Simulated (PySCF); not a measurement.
## Polarisability and C₆ of Rn²⁺ (radon, charge +2)

[Xe] 4f14 5d10 6s2 6p4, high-spin 3P determinant. Calculation: PySCF 2.14, in aug-cc-pVQZ-PP with one added diffuse shell each of s, p, d, f, g type with ECP60MDF (8s8p6d4f3g, 117 functions); scalar relativity through the core potential. Coupled (time-dependent) response in atomic units; α is the mean over directions.

```tsv
method	mean α (bohr³)	α xx, yy, zz	C₆ (like pair)	S(−4)
wB97X-V	15.26	14.94, 15.92, 14.94	128.4	35.52
```

S(−4) is the Cauchy moment in α(ω) = α(0) + S(−4) ω² + …

Spin-orbit coupling is absent.

α(iu) at wB97X-V:

```
u (hartree)  α(iu) (bohr³)
          0          15.26
     0.0500          15.18
      0.100          14.92
      0.200          13.98
      0.300          12.70
      0.500          9.944
      0.750          7.207
       1.00          5.379
       1.50          3.354
       2.00          2.339
       3.00          1.362
       5.00         0.6361
```

A single London oscillator, α(iu) = α/(1 + u²/ω²), gives C₆ = (3/4) ω α². Matching the computed C₆ needs ω = 4 × 128.4 / (3 × 15.26²) = 0.735 hartree.

For an ion, C₆ is the dispersion term alone; charge-induced terms of lower order in 1/R come first.

The components differ because the open shell of this determinant is not spherical; for a pure term their mean is the scalar polarisability.

Energies and moments cover only the electrons outside the core potential. Spin-orbit coupling is strong in this species (close to jj coupling), so the high-spin LS determinant is a model state, not a physical level.
